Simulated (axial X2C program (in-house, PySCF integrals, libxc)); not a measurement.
**What spin–orbit coupling does to AtO⁺**

Computed with an in-house all-electron X2C program for linear molecules (integrals from PySCF). Spin-free means the one-electron spin-free X2C Hamiltonian; two-component (2c) means X2C with spin–orbit coupling and atomic mean-field two-electron Coulomb and Gaunt terms, so the difference of the two also holds small scalar two-electron terms. Basis: At dyall-cv3z [12s14p10d5f1g], O dyall-av3z [7s6p3d2f] (cores contracted in-house); Gaussian nuclei, density fitting, unrestricted open shells. Masses: At 209.987 u, O 15.995 u.

Spin-free state: M_S = 1, Λ = 0 (beyond evenly filled blocks: π+α, π-α); fragments At+ + O.

| level | Re (Å) | ωe (cm⁻¹) | De (eV) | μ (D) |
| --- | --- | --- | --- | --- |
| PBEsol | 1.903 | 749.5 | 4.258 | -1.71 |

Dipoles are positive if O is the positive end and refer to the centre of mass.

Two-component determinant lowest at the distance of the search:

Ω = 0 (closed shell); fragments At+ + O.

| level | Re (Å) | ωe (cm⁻¹) | De (eV) | μ (D) |
| --- | --- | --- | --- | --- |
| PBEsol | 1.915 | 736.2 | 3.408 | -2.63 |

(1) From the two tables, how do the constants change at the PBEsol level (2c against spin-free)?

One determinant describes the state; a PBE0 search over occupations chose it and may have missed a lower one. The closed shell is kept restricted, so the energy runs too high when the bond is stretched far. Dissociation energies refer to the lowest single-determinant-based atoms at the same level and basis. The 2c atoms are single determinants rather than J levels; their spin–orbit lowering is only partly caught, and De is too large by that part. This holds for PBEsol. Other states lie close and PBE0, whose exact exchange favours high spin, may order them wrongly; the determinant shown need not be the ground state. The nearest other spin-free determinant of the search, M_S = 0, Λ = 2, lies 0.85 eV up at the distance of the search. The functionals have no current-density term, which raises determinants with orbital currents, atoms included. The 2c closed shell (π1/2)² is the Ω = 0⁺ component of the spin-free π² triplet, mixed with the ¹Σ⁺ state; no single spin-free determinant represents it.

Answers

(1) At the PBEsol level Re increases by 0.012 Å and ωe falls by 13.3 cm⁻¹; De is not compared, since the atomic limits differ or miss part of their spin–orbit lowering.

Time and hardware: of two timed runs behind this (inputs of 2 atoms), the shorter needed 4 s of wall time and the longer 4.8 s, on one thread of AMD EPYC 9R45 (Zen 5). The hosts were shared with other jobs.
